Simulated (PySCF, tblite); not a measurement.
Isomers of C5H13O2P, one GFN2-xTB conformer each. Single-point energies are computed at PBE0/pcSseg-1 (PySCF, gas phase, no added dispersion term), electronic only.

```
          SMILES  GFN2-xTB relative energy (kJ/mol)
CCCC[P@](C)(=O)O                                0.0
   COCCP(C)(C)=O                              123.8
```

Conformers: `[CH3:1][CH2:2][CH2:3][CH2:4][P@:5]([CH3:6])(=[O:7])[OH:8]` with C1–C2–C3–C4 -178°, C2–C3–C4–P5 -178°, C3–C4–P5–C6 -179°, C4–P5–O8–H 124°; `[CH3:1][O:2][CH2:3][CH2:4][P:5]([CH3:6])([CH3:7])=[O:8]` with C1–O2–C3–C4 -164°, O2–C3–C4–P5 55°, C3–C4–P5–C6 163°.

Question: What does PBE0/pcSseg-1 give for the same structures?

Answer: 
| SMILES | PBE0/pcSseg-1 E (Eh) | PBE0/pcSseg-1 (kJ/mol) | GFN2-xTB (kJ/mol) | point group |
| --- | --- | --- | --- | --- |
| CCCC[P@](C)(=O)O | -689.64156 | 0.0 | 0.0 | C1 |
| COCCP(C)(C)=O | -689.59157 | 131.2 | 123.8 | C1 |

Both levels put the same isomer lowest. As drawn, the lower has an O–H bond, which the higher lacks.

Question: Which frontier levels, dipoles and rotational constants go with these structures?

Answer: 
```csv
SMILES,"HOMO (eV, PBE0/pcSseg-1)",LUMO (eV),dipole (D),"A, B, C (MHz)"
CCCC[P@](C)(=O)O,-7.73,1.08,2.55,"3571, 757.0, 735.6"
COCCP(C)(C)=O,-7.27,1.17,3.09,"2914, 1117, 1045"
```

Question: What happens when harmonic zero-point energies from GFN2-xTB frequencies are added?

Answer: 
```
          SMILES  ZPE (kJ/mol)  electronic (kJ/mol)  with ZPE (kJ/mol)
CCCC[P@](C)(=O)O         461.8                  0.0                0.0
   COCCP(C)(C)=O         456.9                131.2              126.3
```

The zero-point energies span 4.9 kJ/mol. The order is unchanged.

Wall times with 21 atoms in the input, where recorded: PBE0/pcSseg-1 NMR shielding in PySCF (2 runs), 19 s to 1.7 min each. They ran on one thread of AMD EPYC 9R45 (where recorded). The times give a sense of scale. Some hosts were shared with other jobs.
